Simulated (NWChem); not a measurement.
```csv
,SMILES,formula,geometry optimised at
A,[AlH]([N]=C=O)[Cl],CHAlClNO,PBE0/def2-SVP
B,[OH][SnH2][Br],SnH3OBr,PBE0/def2-SVP
C,[F][SnH]([Br])[Br],SnHBr2F,PBE0/def2-SVP
D,[F][Mg][Br],MgBrF,PBE0/def2-SVP
```

Problem. Rank by dipole moment, lowest first, as NWChem gives it at B3LYP/def2-SVP; def2 core potentials past Kr. Flexible species stand in one conformer each, which need not be the lowest.

Solution. D (0.37 D), A (1.47 D), B (1.73 D), C (2.30 D)
